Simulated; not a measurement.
Input (wB97X/def2-TZVPD):

Input:
```yaml
crystal:
  periodic: [false, false, false]
  atoms:
    - {symbol: Si, position_ang: [0.02140107, 1.02022011, 0.84664514]}
    - {symbol: H, position_ang: [-0.40794717, 1.93007904, -0.32552620]}
    - {symbol: Si, position_ang: [0.00549076, -0.85528764, -0.60906971]}
    - {symbol: H, position_ang: [0.94334175, -0.85267924, -1.79613590]}
    - {symbol: H, position_ang: [-1.29793525, -1.23844494, -1.27462855]}
    - {symbol: H, position_ang: [0.38605502, -2.14800945, 0.07023460]}
basis:
  gaussian:
    orbitals: def2-TZVPD
hamiltonian:
  xc: {name: wB97X}
```

End of the output:

```
integrals: 0.06 GiB planned
772 factors; their error is unknown
integrals: 0.09 GiB planned
284 factors; integrals over basis functions are off by at most 2.1e-5 eV
mean field: 0.51 GiB planned
mean field evaluation 1: about -15817.5380 eV, gradient 1.0e1 eV
mean field evaluation 2: about -15818.0389 eV, gradient 4.0e0 eV
mean field evaluation 4: about -15818.1122 eV, gradient 3.8e-1 eV
mean field evaluation 8: about -15818.1135 eV, gradient 9.2e-3 eV
mean field -15818.11348059 eV, -581.3049485093 hartree, gradient 3.7e-5 eV, S^2 0.000000; 0 other end points of the search recorded, 0 dependent functions left out
reference -15818.11344510 eV, -581.3049472051 hartree; 16, 16 occupied and 106, 106 virtual orbitals, 772 factors
Total energy: -15818.11344510 eV, -581.3049472051 hartree
```
